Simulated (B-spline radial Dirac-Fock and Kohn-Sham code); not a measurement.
**Satellites and hypersatellites of the K lines of Md⁺**

System: mendelevium as Md⁺, [Rn] 5f13 7s1.

The run's input, task.json:

```json
{"items": [{
  "Z": 101,
  "q": 1,
  "cfg": [[1, 0, 2], [2, 0, 2], [2, 1, 6], [3, 0, 2], [3, 1, 6], [3, 2, 10], [4, 0, 2], [4, 1, 6], [4, 2, 10], [4, 3, 14], [5, 0, 2], [5, 1, 6], [5, 2, 10], [5, 3, 13], [6, 0, 2], [6, 1, 6], [7, 0, 1]],
  "A": 258,
  "rrms": 5.8921,
  "do": ["binding", "quiet", "double"]
}]}
```

Run with: `python xray_run.py task.json out`

The computed values come from a radial finite-basis atomic code: Dirac-Fock energy differences between relaxed states, corrected for Breit and QED terms. Each two-hole energy is an average over J within one jj subconfiguration, not an observable level; in light atoms, where LS coupling holds, the j-resolved values are not observed lines, and for a K spectator the Kα1 hypersatellite is nearly forbidden. No correlation.

Lines without a spectator: Kα2 (K-L2) 118083.8 eV, Kα1 (K-L3) 124166.4 eV, Kβ3 (K-M2) 138512.9 eV, Kβ1 (K-M3) 139959.4 eV. Shifts in eV with one spectator hole (a dash: not computed, or left out as unreliable):

```csv
spectator hole,Kα2,Kα1,Kβ3,Kβ1
K (1s),+1672.0,+1937.1,+2210.2,+2274.6
L2 (2p1/2),+251.1,+382.3,–,+623.7
L3 (2p3/2),+117.2,+155.1,+341.5,–
M2 (3p1/2),–,+68.5,+108.6,+131.4
M3 (3p3/2),+21.15,–,+67.0,+72.6
M4 (3d3/2),+5.40,+4.34,–,–
M5 (3d5/2),-1.14,+5.65,–,–
```
